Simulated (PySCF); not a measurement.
An unknown gives this computed stick spectrum. Theory: PySCF 2.14.0, density-fitted response routines, TDDFT PBE0/def2-SVPD, vertical, gas phase, core orbitals frozen in the response. Geometries: GFN2-xTB, one conformer each.

| state | E (eV) | λ (nm) | f |
| --- | --- | --- | --- |
| S1 | 5.91 | 209.8 | 0.0001 |
| S2 | 6.30 | 196.8 | 0.121 |
| S3 | 6.37 | 194.5 | 0.011 |
| S4 | 6.63 | 187.1 | 0.0012 |
| S5 | 6.73 | 184.1 | 0.076 |
| S6 | 6.79 | 182.6 | 0.0064 |
| S7 | 7.05 | 175.7 | 0.0007 |
| S8 | 7.09 | 174.8 | 0.0029 |

Triplets computed (Tamm–Dancoff): 4.50, 5.09, 5.84 eV.

Orbital energies (eV): HOMO-3 -10.15, HOMO-2 -7.86, HOMO-1 -6.87, HOMO -6.44, LUMO 0.53, LUMO+1 0.68, LUMO+2 1.15.

Question: Which candidate is it? All have the formula C6H10N2.
A. `[H]/N=C\C1=CC[C@@H]1NC`
B. `Cc1cnn(C)c1C`
C. `[H]/N=C/[C@@H]1CC[C@H]1N=C`
D. `CCCn1cccn1`
E. `[H]/N=C\[C@@]12C[C@@H]1[C@@H]2CN`

Answer: B. Its S1 lies at 5.91 eV; the nearest of the others has S1 at 6.50 eV. S1 is HOMO→LUMO (98%). Löwdin shares by element: HOMO carbon 48% or more, nitrogen 29% (atoms not listed hold the other 24%); LUMO carbon 33% or more, hydrogen 16% or more (atoms not listed hold the other 51%). At the same level the other candidates give, for their lowest levels:
- `CCCn1cccn1`: 6.50 eV (f 0.124); 6.76 eV (f 0.039); 6.80 eV (f 0.008); 6.92 eV (f 0.023); 7.01 eV (f 0.026); T1 4.74 eV; HOMO -7.11, LUMO 0.37 eV
- `[H]/N=C\C1=CC[C@@H]1NC`: 3.97 eV (f 0.002); 4.63 eV (f 0.002); 5.80 eV (f 0.362); 5.96 eV (f 0.046); 6.48 eV (f 0.001); T1 3.33 eV; HOMO -6.58, LUMO -1.30 eV
- `[H]/N=C\[C@@]12C[C@@H]1[C@@H]2CN`: 5.03 eV (f 0.005); 5.45 eV (f 0.188); 6.12 eV (f 0.032); 6.49 eV (f 0.134); 6.59 eV (f 0.006); T1 4.16 eV; HOMO -6.71, LUMO -0.52 eV
- `[H]/N=C/[C@@H]1CC[C@H]1N=C`: 4.86 eV (f 0.001); 5.19 eV (f 0.006); 6.21 eV (f 0.031); 6.31 eV (f 0.000); 6.70 eV (f 0.152); T1 4.04 eV; HOMO -7.34, LUMO -0.58 eV

Run times: 5 timed runs behind this (TDDFT PBE0/def2-SVPD; inputs of 18 atoms) took 40 to 76 s of wall time each (median 58 s), on one thread of various Arm Neoverse processors (where recorded). Some hosts were shared with other jobs, which can slow a run.
